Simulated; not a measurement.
Results of a calculation; reference values are marked as such.
Species: the boron ion B+. Configuration: [He] 3d2 (not the ground configuration).

Code: a radial shooting solver on a logarithmic mesh with Libxc functionals. Model: non-relativistic Kohn-Sham, PBE, spin-polarised, spherical densities, point nucleus; open shells are filled with parallel spins first.

Energy parts (eV):
total: -620.614
kinetic: 619.080
electron-nucleus: -1355.733
Hartree: 202.716
exchange-correlation: -86.679

Orbitals (lengths in bohr, moments of r in powers of bohr; <r^-3> diverges for s and p1/2; r(90%) holds 90 % of the orbital's charge):
orbital  occ.  eigenvalue (eV)  r(90%)   <r^-3>
1s up       1        -214.9401   0.587        -
1s down     1        -214.9135   0.587        -
3d up       2          -6.0882    5.92  0.05120

The highest occupied level is 3d up at -6.088 eV. Summed over all electrons, <r^2> = 35.32 bohr^2, which gives a Langevin (diamagnetic) susceptibility term of -28 x 10^-6 cm^3/mol. Spin moment in Bohr magnetons: 2. The density falls to 0.001 e/bohr^3 at r = 5.01 bohr. The electron density at the nucleus is 70.03 e/bohr^3. Virial ratio -V/T = 2.00248. The spin density at the nucleus is -0.01113 e/bohr^3 (1s -0.01113), a Fermi contact field of -0.583 T.

Timing: the run behind this took 0.09 s on one thread (processor not recorded).
